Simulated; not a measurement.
Input (CCSD(T)/aug-cc-pV(D+d)Z):
A basis named .json is the Basis Set Exchange file of that set.

Input:
```yaml
crystal:
  periodic: [false, false, false]
  atoms:
    - {symbol: C, position_ang: [-3.02543732, 0.13852574, -0.44903228]}
    - {symbol: C, position_ang: [-2.09613240, -0.71189960, 0.42364255]}
    - {symbol: C, position_ang: [-0.90916242, -1.22446596, -0.31076959]}
    - {symbol: C, position_ang: [0.46988148, -1.21173654, 0.24273270]}
    - {symbol: C, position_ang: [1.37591072, -0.10739456, -0.31689051]}
    - {symbol: C, position_ang: [2.79633424, -0.17636429, 0.20604354]}
    - {symbol: Cl, position_ang: [0.66780579, 1.52838265, 0.08775792]}
    - {symbol: H, position_ang: [-3.37868525, -0.43060502, -1.31189364]}
    - {symbol: H, position_ang: [-2.50116083, 1.02061872, -0.81872861]}
    - {symbol: H, position_ang: [-3.89999553, 0.46862303, 0.11482368]}
    - {symbol: H, position_ang: [-2.67866635, -1.55235513, 0.83394355]}
    - {symbol: H, position_ang: [-1.76580061, -0.12869708, 1.28710946]}
    - {symbol: H, position_ang: [-1.04947676, -1.58866001, -1.32361772]}
    - {symbol: H, position_ang: [0.98099617, -2.15674698, 0.01568233]}
    - {symbol: H, position_ang: [0.44884826, -1.11443126, 1.33188570]}
    - {symbol: H, position_ang: [1.36179987, -0.13581692, -1.40526535]}
    - {symbol: H, position_ang: [3.40511302, 0.62898736, -0.20258222]}
    - {symbol: H, position_ang: [2.81103771, -0.10284738, 1.29420954]}
    - {symbol: H, position_ang: [3.24492617, -1.13056296, -0.08180994]}
basis:
  gaussian:
    orbitals: aug-cc-pV_D+d_Z.json
magnetization: {spin_polarized: true, initial_magnetization: 1}
correlation: {method: ccsd_t, electrons: outside_noble_gas}
output: {forces: true}
```

End of the output:

```
cycle   8  -30.27754974 eV  change   -2.6e-5 eV  update   1.1e-4
cycle   9  -30.27753118 eV  change    1.9e-5 eV  update   4.4e-5
cycle  10  -30.27750239 eV  change    2.9e-5 eV  update   1.9e-5
cycle  11  -30.27750835 eV  change   -6.0e-6 eV  update   8.1e-6
cycle  12  -30.27751301 eV  change   -4.7e-6 eV  update   3.4e-6
cycle  13  -30.27751636 eV  change   -3.4e-6 eV  update   1.4e-6
perturbative correction -1.04310495 eV, -0.0383333999 hartree
the calculation of the forces begins
1.72 GiB of device memory are held for the factors and their scratch space
Total energy: -18907.72304744 eV, -694.8460058784 hartree
Atom 0 at    -3.025437     0.138526    -0.449032 Å, force     0.073985    -0.054047     0.045807 eV/Å
Atom 1 at    -2.096132    -0.711900     0.423643 Å, force    -0.220599     0.052585     0.087407 eV/Å
Atom 2 at    -0.909162    -1.224466    -0.310770 Å, force    -0.019325     0.014778    -0.158886 eV/Å
Atom 3 at     0.469881    -1.211737     0.242733 Å, force     0.225442     0.053971     0.051905 eV/Å
Atom 4 at     1.375911    -0.107395    -0.316891 Å, force    -0.196578     0.228966     0.125597 eV/Å
Atom 5 at     2.796334    -0.176364     0.206044 Å, force    -0.028537    -0.013941     0.013245 eV/Å
Atom 6 at     0.667806     1.528383     0.087758 Å, force    -0.052089     0.053690     0.056592 eV/Å
Atom 7 at    -3.378685    -0.430605    -1.311894 Å, force    -0.152386    -0.271552    -0.378603 eV/Å
Atom 8 at    -2.501161     1.020619    -0.818729 Å, force     0.249766     0.404481    -0.161352 eV/Å
Atom 9 at    -3.899996     0.468623     0.114824 Å, force    -0.382026     0.140802     0.255729 eV/Å
Atom 10 at    -2.678666    -1.552355     0.833944 Å, force    -0.220775    -0.328614     0.149800 eV/Å
Atom 11 at    -1.765801    -0.128697     1.287109 Å, force     0.161628     0.274682     0.365116 eV/Å
Atom 12 at    -1.049477    -1.588660    -1.323618 Å, force    -0.062982    -0.189753    -0.488968 eV/Å
Atom 13 at     0.980996    -2.156747     0.015682 Å, force     0.210486    -0.396958    -0.100893 eV/Å
Atom 14 at     0.448848    -1.114431     1.331886 Å, force    -0.015619     0.062533     0.496346 eV/Å
Atom 15 at     1.361800    -0.135817    -1.405265 Å, force    -0.006461    -0.023528    -0.523676 eV/Å
Atom 16 at     3.405113     0.628987    -0.202582 Å, force     0.264672     0.369402    -0.191909 eV/Å
Atom 17 at     2.811038    -0.102847     1.294210 Å, force    -0.015157     0.042522     0.493787 eV/Å
Atom 18 at     3.244926    -1.130563    -0.081810 Å, force     0.186556    -0.420018    -0.137043 eV/Å
Dipole moment:     0.157602    -0.371020    -0.051118 e Å
```
